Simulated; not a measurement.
A nudged elastic band was laid between two geometries of C2H5ClSSi (10 atoms, charge 0, multiplicity 1).

These are results of an electronic-structure code, RKS PBE0-D4/def2-SVP, not measurements.

```
movable images  : 5
climbing image  : yes
spring          : 5.0 eV/Å²
optimiser       : quadratic models (default)
start path      : through a guess of the saddle point
force threshold : 0.05 eV/Å
iteration limit : 60
end points      : relaxed
```

First end point:

```xyz
10
Properties=species:S:1:pos:R:3
Si -1.384 -0.968 -0.107
C 0.299 -0.151 -0.113
Cl 1.597 -1.136 -0.747
C 0.541 1.098 0.328
S 2.038 1.977 0.383
H -2.360 0.012 0.457
H -1.780 -1.343 -1.497
H -1.357 -2.203 0.731
H -0.304 1.676 0.717
H 2.793 0.987 -0.148
```

Last end point:

```xyz
10
Properties=species:S:1:pos:R:3
Si -1.539 -1.180 -0.208
C 0.039 -0.168 -0.186
Cl 1.481 -1.132 -0.689
C 0.059 1.118 0.173
S 1.576 1.962 0.040
H -2.671 -0.345 0.285
H -1.822 -1.650 -1.599
H -1.375 -2.385 0.661
H 1.645 2.563 1.253
H 2.689 1.165 0.272
```

(1) What changes between the two ends?

(2) What energy profile does the band end with?

Answers

(1) Bonds broken: C4–H9. Bonds formed: S5–H9.

(2) It did not converge within its limit. The highest image is number 3 of 0 to 6, 3.74 eV above the first end and 0.62 eV above the last; the last end lies 3.12 eV above the first. The band didn't meet its force threshold, so its energies are provisional: the largest band force was still 0.40 eV/Å, and over the last iterations the top stayed at 3.74 eV. Neighbouring images lie up to 3.2 Å apart, so the band is torn or far too coarse. Inner images lie below an end point, which means an intermediate or an end that isn't the lowest structure nearby. The orbitals stay closed-shell, which can raise the energy where a bond breaks towards radicals; this wasn't checked here.

| image | path coordinate (Å) | energy (eV) | C4–H9 (Å) | S5–H9 (Å) |
| --- | --- | --- | --- | --- |
| 0 | 0.00 | 0.00 | 1.10 | 2.38 |
| 1 | 1.05 | 0.21 | 1.09 | 2.41 |
| 2 | 2.09 | 1.16 | 1.08 | 2.10 |
| 3 | 3.14 | 3.74 | 1.63 | 1.41 |
| 4 | 6.26 | 1.99 | 4.50 | 1.35 |
| 5 | 9.42 | 3.34 | 2.45 | 1.36 |
| 6 | 12.53 | 3.12 | 2.40 | 1.35 |

Run time: 12 min on 2 threads of Arm Neoverse V2, on a shared host, peak memory 0.26 GiB.
